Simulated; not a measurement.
`CB(F)[CH2][AlH2]` + `C#C[SiH3]` → `C#C[SiH2]B(C)F` + `[CH3][AlH2]`  (formal exchange of groups at a B–C bond)

Program: an electronic-structure code. Geometries: PBE0-D4/def2-TZVP. ΔE: electronic, gas phase. CCSD(T)/CBS adds triple-zeta CCSD(T) − MP2 to the extrapolated MP2 energy (def2 sets, frozen cores). This one scheme is used for every species. Functionals use def2-TZVPP. Each species was taken in one conformer, which may not be the lowest.

`CB(F)[CH2][AlH2]`:

Cartesian coordinates in Å:
```
C -1.158 0.848 1.141
B -0.090 -0.266 0.877
F 0.742 -0.555 1.896
C 0.118 -1.020 -0.448
Al 1.337 -0.022 -1.619
H -1.644 1.215 0.235
H -1.941 0.436 1.790
H -0.731 1.695 1.684
H -0.810 -1.065 -1.030
H 0.549 -2.016 -0.317
H 2.764 -0.613 -1.978
H 0.863 1.363 -2.232
```

`C#C[SiH3]`:

```xyz
7

C    -1.795   -0.269   -0.743
C    -0.691   -0.104   -0.286
Si    0.977    0.146    0.405
H    -2.770   -0.415   -1.148
H     1.003    1.410    1.181
H     1.315   -0.991    1.295
H     1.961    0.222   -0.703
```

`C#C[SiH2]B(C)F`:

```xyz
12

C     0.369   -0.367    2.740
C    -0.327   -0.013    1.820
Si   -1.328    0.503    0.380
B    -0.276    0.216   -1.351
C     1.167   -0.356   -1.415
F    -0.901    0.553   -2.478
H     0.977   -0.676    3.559
H    -1.691    1.937    0.548
H    -2.588   -0.290    0.373
H     1.198   -1.338   -0.930
H     1.838    0.270   -0.815
H     1.562   -0.440   -2.429
```

`[CH3][AlH2]`:

Cartesian coordinates in Å:
```
C -0.489 0.382 0.645
Al 0.549 -0.453 -0.779
H -1.271 -0.274 1.035
H 0.171 0.620 1.489
H -0.948 1.323 0.332
H 0.731 -2.032 -0.830
H 1.257 0.435 -1.892
```

(1) Is it downhill or uphill in electronic energy at CCSD(T)/CBS, and by how much? (Estimate.)

(2) What do these levels give: PBE-D4, PBE0-D4, ωB97X-V, ωB97M-V, B2PLYP, r2SCAN, HF/def2-TZVPP, MP2/def2-TZVPP, CCSD(T)/def2-TZVPP, HF/def2-QZVPP, MP2/def2-QZVPP, MP2/CBS(def2)? (Best estimate.)

Largest T1 diagnostic among the species: 0.013.

Results:

(1) Computed: Uphill: ΔE = +14.3 kcal/mol.

(2) The program gave: PBE-D4 12.0, PBE0-D4 13.1, ωB97X-V 13.6, ωB97M-V 14.8, B2PLYP 14.3, r2SCAN 14.1, HF/def2-TZVPP 15.3, MP2/def2-TZVPP 15.8, CCSD(T)/def2-TZVPP 14.6, HF/def2-QZVPP 15.4, MP2/def2-QZVPP 15.6, MP2/CBS(def2) 15.5 kcal/mol.

From PBE to PBE0 (25 % exact exchange), in def2-TZVPP and without D4, ΔE moves by +1.1 kcal/mol.

Wall-clock times of runs on species here (7 to 12 atoms): PBE-D4/def2-TZVPP single point (4 runs), 0.85 to 2.5 s each on 2 to 4 threads; B97M-V/def2-TZVPP single point (3 runs), 2.4 to 6.5 s each on 2 to 4 threads; wB97M-V/def2-TZVPP single point (4 runs), 3.2 to 11 s each on 2 to 4 threads; MP2/def2-QZVPP single point (3 runs), 4.9 to 23 s each on 2 to 4 threads; PBE0-D4/def2-TZVP vibrational analysis (3 runs), 29 s to 2.1 min each on 2 to 4 threads; CCSD(T)/def2-QZVPP single point, 6.2 min on 2 threads. They ran on AMD EPYC 7B13 or Arm Neoverse V2 (where recorded). Some hosts were shared, so the times are rough. The program was a development build.
